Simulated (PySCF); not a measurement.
# Pu⁶¹⁺: ionisation energy

Pu⁶¹⁺ [Ar] 3d10 4s2 4p3 (4S) → Pu⁶²⁺ [Ar] 3d10 4s2 4p2 (3P), as a difference of total energies. Calculation: PySCF 2.14, in an uncontracted even-tempered set (17 s from 9.8 bohr⁻², ratio 2.5; 11 p from 13 bohr⁻², ratio 2.5; 7 d from 23 bohr⁻², ratio 2.5; 4 f from 60 bohr⁻², ratio 2.7; 4 g from 89 bohr⁻², ratio 2.7); no relativity, point nucleus. Correlated levels: outer shells: [Ne] frozen; virtual orbitals above 40 to 60 times the deepest correlated orbital energy dropped. The calculations carry no spin-orbit coupling.

```
                method  ionisation energy (eV)
                   UHF                  3986.1
                   LDA                  3988.3
                   PBE                  3987.7
                  PBE0                  3987.7
                r2SCAN                  3988.3
                B2PLYP                  3987.7
                 TPSSh                  3987.7
    MP2 (outer shells)                  3987.2
SCS-MP2 (outer shells)                  3986.8
```

Spin-orbit coupling is strong in these open shells (close to jj coupling). The scalar numbers leave it out and a first-order estimate fails, so it can dominate the gap to the real levels.

The gap to the reference is mostly relativistic.

For comparison: 4068 ± 12 eV (theoretical estimate listed by NIST; NIST Atomic Spectra Database, ionization energies).
